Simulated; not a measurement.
# Ligand exchange: SbH(CH3)2 + AlHBr2 → SbH2(CH3) + Al(CH3)Br2

Species: SbH(CH3)2, singlet; AlHBr2 `[Br][AlH][Br]`, singlet; SbH2(CH3), singlet; Al(CH3)Br2, singlet. The partners trade CH3 for H: Sb–CH3 and Al–H bonds give way to Sb–H and Al–CH3.

Shapes, held fixed at every level: PBE0-D4/def2-TZVP. Programs: an electronic-structure code. Electronic energies: no zero-point or thermal term.

Question: Estimate ΔE of this reaction.

Answer: The highest level, CCSD(T)/def2-TZVPP, gives ΔE = -31.0 kJ/mol; the levels span -36.8 to -31.0. The column of differences is taken from that level and isn't an error. No measured value is set beside it here. For atoms past krypton def2 sets carry core potentials with scalar relativity. Relativity is left out for Br. Outer-core shells of Br, Sb are correlated, in sets that cover them unevenly. Core time is wall time times threads, on shared x86 and Arm servers, and rough.

```csv
level,kind,ΔE (kJ/mol),less CCSD(T)/def2-TZVPP,core time (sum over the molecules)
PBE-D4/def2-TZVPP,GGA,-34.5,-3.5,18 s
r2SCAN-D4/def2-TZVPP,meta-GGA,-36.5,-5.5,32 s
BHLYP-D4/def2-TZVPP,global hybrid,-33.7,-2.7,24 s
r2SCAN0-D4/def2-TZVPP,global hybrid,-36.8,-5.8,39 s
MP2/def2-SVP,perturbation theory,-34.7,-3.7,–
CCSD(T)/def2-SVP,coupled cluster or CI,-35.3,-4.3,40 s
CCSD(T)/def2-TZVPP,coupled cluster or CI,-31.0,0.0,7.8 min
```

Run times: 27 timed runs behind this (inputs of 4 to 10 atoms) took 1.2 s to 1.8 min of wall time each (median 3.3 s), on 2 to 4 threads (processor not recorded). Of these: PBE-D4/def2-TZVPP single point (4 runs), 1.3 to 2.3 s each on 2 to 4 threads; PBE0-D4/def2-TZVP vibrational analysis (3 runs), 33 s to 1.8 min each on 2 threads. The times give a sense of scale, and aren't a controlled comparison. The program was a development build.
